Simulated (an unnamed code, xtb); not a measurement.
PBE against B3LYP (VWN5) for [C2H7Si]+, multiplicity 1. Each level is taken at its own relaxed geometries (xtb for GFN2-xTB; the unnamed code for the rest; where no basis is named, def2-TZVP; correlated levels with the program's default frozen cores; DFT functionals carry a dispersion term only where D3 is named).

The structure compared is the lowest at B3LYP (VWN5) among those that both levels reach and that pass the checks made (modes over 15 cm⁻¹, clear bonding, no singlet with degenerate open orbitals and, where defined, T1 under 0.022 for singlets or 0.03 for open shells and <S²> within 0.1 of the pure value). Its geometry at B3LYP (VWN5):

```xyz
10

C      1.6210     0.2093     0.0929
Si    -0.0002    -0.5483    -0.2471
C     -1.6209     0.2086     0.0962
H      2.1921     0.2675    -0.8431
H      2.1961    -0.4554     0.7507
H      1.5503     1.1993     0.5420
H     -0.0004    -1.8901    -0.8534
H     -2.1938     0.2671    -0.8386
H     -2.1946    -0.4565     0.7549
H     -1.5496     1.1985     0.5456
```
Charge +1, spin multiplicity 1.

```
quantity                                                      GFN2-xTB         PBE  B3LYP (VWN5)    MP2
------------------------------------------------------------  --------  ----------  ------------  -----
Cs saddle (mode on H atoms) above the C2v minimum (kcal/mol)         -  (withheld)           0.2      -
mean C–H bond (Å)                                                1.092  (withheld)         1.095  1.094
mean C–Si bond (Å)                                               1.873  (withheld)         1.821  1.816
mean Si–H bond (Å)                                               1.456  (withheld)         1.472  1.467
highest mode (cm⁻¹)                                                  -  (withheld)          3135   3192
harmonic zero-point energy (kcal/mol)                                -  (withheld)         50.10  50.78
```

Question: Estimate the withheld PBE values from the levels shown.

Answer: 
- Cs saddle (mode on H atoms) above the C2v minimum (kcal/mol), PBE: 0.2
- mean C–H bond (Å), PBE: 1.103
- mean C–Si bond (Å), PBE: 1.824
- mean Si–H bond (Å), PBE: 1.487
- highest mode (cm⁻¹), PBE: 3086
- harmonic zero-point energy (kcal/mol), PBE: 48.78

PBE − B3LYP (VWN5): Cs saddle (mode on H atoms) above the C2v minimum (kcal/mol) 0.0; mean C–H bond (Å) +0.008; mean C–Si bond (Å) +0.003; mean Si–H bond (Å) +0.015; highest mode (cm⁻¹) -49; harmonic zero-point energy (kcal/mol) -1.32.

A dash: no value is given at that level; in the saddle row, that level gave no like point that passes the checks.

Energy differences are electronic, without zero-point terms. The ab initio and DFT runs are restricted. MP2 started from a stationary point reached with B3LYP (VWN5)/def2-TZVP. Only some starts were tried; other isomers or loose complexes may lie lower. Modes are matched by rank, not by symmetry. 

B3LYP (VWN5) is itself an approximate functional, so these are differences between two approximations. Differences are taken before rounding.
Bonds are judged by distance (1.2 times the sum of covalent radii, 1.32 for bridging hydrogen, 1.5 where pieces are held stiffly; atoms across a flat four-ring of two O, N, S or halogen bridges, and doubly bridged s-block atoms, are not joined).
